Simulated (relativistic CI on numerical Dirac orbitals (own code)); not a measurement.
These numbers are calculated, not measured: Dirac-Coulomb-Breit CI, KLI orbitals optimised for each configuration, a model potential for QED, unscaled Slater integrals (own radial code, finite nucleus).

The strongest absorption lines from the ground level of an ion, among the configurations computed and to levels below about 582 eV (vacuum wavelength in nm, gf): 2.1628 (0.051), 2.3464 (0.64), 2.3657 (0.057), 2.3698 (0.25), 2.3733 (4.6), 2.4235 (1.2), 2.4284 (2.2), 2.4632 (0.031).

Task: Which ion is it?
A. Lv70+
B. Lv66+
C. Lv68+
D. Rf56+

Result: C. Lv68+ has 48 electrons and the ground level 4s2.4p6.4d10.4f2 3H_4; the strongest line goes to 4s2.4p6.4d9.4f3 3I°_5. The pattern of lines fixes the number of electrons, and along that sequence the line energies rise steadily with the charge (about as its square where n changes within one kind of shell, about linearly where n is kept but much faster in heavy ions where fine structure, which grows about as Z⁴, sets the gap, and irregularly where shells cross), which fixes Z. Configurations outside the model, such as inner-shell arrays, can give stronger lines. At this charge energies of transitions that change n are usually good to better than 1 %, and those within a shell (Δn = 0) to a few per cent.

LS names give the leading component of a level, which can be under half, so a name can repeat, a term be missing and a line seem to break the LS rules.

Timing: the calculation behind this needed 1.1 s on one thread (processor not recorded).
